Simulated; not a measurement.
Computed with an electronic-structure code on PBE0-D4/def2-TZVP structures; ΔE is electronic, products minus reactants. CCSD(T)/CBS adds triple-zeta CCSD(T) − MP2 to the extrapolated MP2 energy (def2 sets, frozen cores). This one scheme is used for every species. DFT in def2-TZVPP. B3LYP here is the variant with VWN-RPA as its local correlation; programs differ in this. For Se outer-core shells are correlated without core-valence functions, which leaves a few kJ/mol of doubt a bond. Scalar relativity is left out up to krypton. Each species was taken in one conformer, which may not be the lowest.

Reaction (formal exchange of groups at the Si–C bond): `N=C[SiH2]N` + `O=C[SeH]` → `N[SiH2]C(=O)[SeH]` + `C=N`

`N=C[SiH2]N`:

```xyz
10

N    -0.762    0.414    1.638
C     0.408    0.272    1.162
Si    0.623   -0.176   -0.666
N    -0.832   -0.358   -1.553
H    -0.738    0.654    2.632
H     1.308    0.401    1.788
H     1.381   -1.456   -0.708
H     1.436    0.905   -1.284
H    -1.437   -1.125   -1.302
H    -1.389    0.469   -1.707
```

`O=C[SeH]`:

Z-matrix (Å, degrees):
```
C
O 1 1.189
Se 1 1.928 2 123.0
H 1 1.105 2 124.0 3 -180.0
H 3 1.469 1 93.4 2 179.9
```

`N[SiH2]C(=O)[SeH]`:

Z-matrix (Å, degrees):
```
Si
C 1 1.931
N 1 1.703 2 114.7
H 1 1.483 2 105.3 3 121.0
H 1 1.483 2 105.3 3 -121.1
Se 2 1.975 1 115.2 3 -180.0
O 2 1.194 1 125.1 3 0.0
H 3 1.007 1 120.1 2 72.2
H 3 1.007 1 120.1 2 -72.0
H 6 1.471 2 93.7 1 0.0
```

`C=N`:

Cartesian coordinates in Å:
```
C -0.130 0.179 0.321
N -0.065 -0.805 -0.463
H 0.401 1.128 0.182
H -0.757 0.102 1.212
H 0.551 -0.604 -1.252
```

```tsv
level	ΔE (kJ/mol)	difference from CCSD(T)/CBS
PBE-D4	-14.6	0.0
r2SCAN-D4	-14.5	0.1
PBE0-D4	-12.3	2.3
B3LYP-D4	-14.3	0.3
ωB97X-V	-9.7	4.9
ωB97M-V	-11.1	3.5
B2PLYP	-11.9	2.7
PBE	-12.1	2.5
r2SCAN	-13.9	0.7
HF/def2-TZVPP	-4.5	10.1
MP2/def2-TZVPP	-13.6	1.0
SCS-MP2/def2-TZVPP	-11.8	2.8
CCSD(T)/def2-TZVPP	-12.9	1.7
HF/CBS(def2)	-4.5	10.1
MP2/CBS(def2)	-15.4	-0.8
CCSD/CBS(def2)	-12.2	2.4
CCSD(T)/CBS	-14.6	0
```

Largest T1 diagnostic among the species: 0.015.

In def2-TZVPP, CCSD(T) changes the Hartree–Fock value by −8.4 kJ/mol (the triples alone add −2.5 kJ/mol) and MP2 changes it by −9.1 kJ/mol. The D4 term adds −4.1 kJ/mol with B3LYP and −2.3 kJ/mol with PBE0; it sums over pairs of atoms, weighted by their polarisabilities, and B3LYP, whose exchange is more repulsive, gets the larger term.

CCSD(T)/CBS has its own doubt, a few kJ/mol and more with outer-core shells, so smaller differences from it don't rank the levels.

Wall times of runs on species here (5 to 10 atoms): PBE-D4/def2-TZVPP single point (4 runs), 1.2 to 2.9 s each on 2 to 4 threads; B3LYP-D4/def2-TZVPP single point (4 runs), 0.95 to 5.5 s each on 2 to 4 threads; wB97X-V/def2-TZVPP single point (4 runs), 3 to 9 s each on 2 to 4 threads; B97M-V/def2-TZVPP single point (3 runs), 3.2 to 11 s each on 2 threads; PBE0-D4/def2-TZVP relaxation (4 runs), 8.5 to 65 s each on 2 to 4 threads; PBE0-D4/def2-TZVP vibrational analysis (3 runs), 11 s to 2.3 min each on 2 threads. They ran on various Arm Neoverse and Intel Xeon processors (where recorded). Some hosts were shared, and the program was a development build.
